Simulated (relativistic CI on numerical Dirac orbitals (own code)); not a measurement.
**Level scheme of Pa LXXXIII**

Method of calculation: Dirac-Coulomb-Breit CI, separate exchange-only KLI orbitals for each configuration, model QED, unscaled Slater integrals (own radial code, finite nucleus).

Configurations in the expansion (outside the closed core 1s2): 2s2 2p5, 2s 2p6, 2s2 2p4 3s, 2s2 2p4 3p, 2p6 3s, 2s2 2p4 3d, 2p6 3p, 2p6 3d, 2s 2p5 3s, 2s 2p5 3p, 2s 2p5 3d, 2s2 2p4 4s, 2s2 2p4 4p, 2s2 2p4 4d, 2s2 2p4 4f, 2s2 2p3 3s2. Levels of other configurations are missing.

The lowest level is 2s2 2p5 2P°_3/2, with 100 % of that term; Hund's rules for 2s2 2p5 give 2P° with J = 3/2, in agreement.

```csv
No.,Configuration,Term,J,E (eV),%,Landé g,Lifetime (s),jj configuration (%)
1,2s2 2p5,2P°,3/2,0.0,100,1.279,,2p3/2^3 (100)
2,2s2 2p5,2P°,1/2,3710.5,100,0.585,2.25e-12,2p1/2 2p3/2^4 (100)
3,2s 2p6,2S,1/2,4384.7,100,1.922,5.80e-15,2s (100)
4,2s2 2p4 3s,4P,5/2,12776.2,67,1.420,8.79e-15,2p3/2^2 3s (100)
5,2s2 2p4 3s,2P,3/2,12791.1,56,1.144,1.47e-15,2p3/2^2 3s (100)
6,2s2 2p4 3s,2S,1/2,12866.1,66,1.971,2.94e-15,2p3/2^2 3s (100)
7,2s2 2p4 3p,4P°,3/2,12970.0,30,1.413,4.39e-13,2p3/2^2 3p1/2 (100)
8,2s2 2p4 3p,2D°,5/2,12970.4,37,1.153,1.63e-13,2p3/2^2 3p1/2 (100)
9,2s2 2p4 3p,2P°,1/2,13054.0,74,0.633,2.08e-13,2p3/2^2 3p1/2 (100)
10,2s2 2p4 3p,4D°,7/2,14024.9,67,1.294,6.78e-14,2p3/2^2 3p3/2 (100)
11,2s2 2p4 3p,2D°,5/2,14025.6,51,1.292,6.84e-14,2p3/2^2 3p3/2 (100)
12,2s2 2p4 3p,2P°,1/2,14026.9,51,1.248,6.93e-14,2p3/2^2 3p3/2 (100)
13,2s2 2p4 3p,2P°,3/2,14092.6,49,1.290,4.82e-14,2p3/2^2 3p3/2 (100)
14,2s2 2p4 3p,2P°,3/2,14128.4,71,1.306,6.98e-14,2p3/2^2 3p3/2 (100)
15,2s2 2p4 3d,2F,7/2,14215.8,38,1.067,1.11e-13,2p3/2^2 3d3/2 (100)
16,2s2 2p4 3d,4D,3/2,14216.0,31,1.163,1.22e-14,2p3/2^2 3d3/2 (100)
17,2s2 2p4 3d,4D,5/2,14217.5,32,1.112,3.22e-15,2p3/2^2 3d3/2 (99)
18,2s2 2p4 3d,4P,1/2,14222.8,53,1.720,1.01e-15,2p3/2^2 3d3/2 (100)
19,2s2 2p4 3d,2D,3/2,14302.8,70,0.793,8.46e-15,2p3/2^2 3d3/2 (99)
20,2s2 2p4 3d,4F,9/2,14445.9,67,1.224,2.25e-12,2p3/2^2 3d5/2 (100)
21,2s2 2p4 3d,2F,7/2,14446.0,50,1.220,9.16e-13,2p3/2^2 3d5/2 (100)
22,2s2 2p4 3d,2P,1/2,14465.2,64,1.109,5.58e-16,2p3/2^2 3d5/2 (100)
23,2s2 2p4 3d,2D,5/2,14495.9,53,1.197,2.42e-16,2p3/2^2 3d5/2 (100)
24,2s2 2p4 3d,2P,3/2,14496.8,47,1.191,2.09e-16,2p3/2^2 3d5/2 (99)
25,2s2 2p4 3d,2D,5/2,14548.7,70,1.178,4.24e-16,2p3/2^2 3d5/2 (100)
26,2s2 2p4 3s,4P,3/2,16508.7,88,1.634,1.72e-14,2p1/2 2p3/2^3 3s (100)
27,2s2 2p4 3s,2P,1/2,16521.6,67,1.281,1.70e-15,2p1/2 2p3/2^3 3s (100)
28,2s2 2p4 3s,2D,5/2,16527.3,67,1.275,8.45e-15,2p1/2 2p3/2^3 3s (100)
29,2s2 2p4 3s,2D,3/2,16537.0,65,0.919,1.94e-15,2p1/2 2p3/2^3 3s (100)
30,2s2 2p4 3p,4P°,1/2,16693.2,51,1.736,1.03e-12,2p1/2 2p3/2^3 3p1/2 (100)
```

Energies count from the lowest computed level; ° marks odd parity; lifetimes are radiative, by E1, M1, E2, M2 decay to levels of this space only. Filled j subshells are mostly left out of the jj labels.

The mean weight of the leading LS term, summed over parents, in these 30 levels is 61 %, and that of the leading jj configuration (from the same eigenvectors) 100 %, so jj coupling describes them better and the LS labels are nominal.

At this charge energies of transitions that change n are usually good to better than 1 %, and those within a shell (Δn = 0) to a few per cent.

LS names give the leading component of a level, which can be under half, so a name can repeat, a term be missing and a line seem to break the LS rules.

Time and hardware: the run behind this took 0.71 s of wall time on one thread (processor not recorded).
